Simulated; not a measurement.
Input (RI-MP2/def2-TZVPPD): A basis named .json is the Basis Set Exchange file of that set.

Input:
```yaml
crystal:
  periodic: [false, false, false]
  atoms:
    - {symbol: Na, position_ang: [-0.00000000, -0.00000000, -0.91722285]}
    - {symbol: O, position_ang: [0.00000000, 0.00000000, 1.01503037]}
    - {symbol: H, position_ang: [0.00000000, 0.00000000, 1.96920848]}
basis:
  gaussian:
    orbitals: def2-TZVPPD.json
    fitting: {mean_field: def2-universal-jkfit, correlation: def2-TZVPPD-RIFIT.json}
total_charge: -1
magnetization: {spin_polarized: true, initial_magnetization: 1}
correlation: {method: mp2, electrons: outside_noble_gas}
```

Output:

```
WARN dft: RAYON_NUM_THREADS=1 ignored (pool sized by the plan → 1); use --threads N
Functional definition: HF
integrals: 0.02 GiB planned
207 factors; integrals over basis functions are off by at most 8.8e-1 eV
239 factors; integrals over basis functions are off by at most 1.1e0 eV
mean field: 0.12 GiB planned
mean field evaluation 1: about -6457.5825 eV, gradient 1.2e1 eV
mean field evaluation 2: about -6458.1986 eV, gradient 8.3e0 eV
mean field evaluation 4: about -6458.4689 eV, gradient 8.5e-1 eV
mean field evaluation 8: about -6458.4980 eV, gradient 1.8e-6 eV
mean field evaluation 16: about -6455.4836 eV, gradient 3.4e0 eV
mean field evaluation 32: about -6455.7620 eV, gradient 9.3e-2 eV
mean field evaluation 64: about -6455.0911 eV, gradient 3.6e0 eV
mean field evaluation 96: about -6457.6853 eV, gradient 5.7e-4 eV
mean field -6458.49801168 eV, -237.3454242022 hartree, gradient 1.8e-6 eV, S^2 0.750086; 12 other end points of the search recorded, 0 dependent functions left out
6 core orbitals not correlated
reference -6458.49801168 eV, -237.3454242022 hartree; 5, 4 occupied and 81, 82 virtual orbitals, 239 factors
second order -7.50054315 eV of doubles, -0.00000000 eV of singles
Total energy: -6465.99855483 eV, -237.6210640788 hartree
```
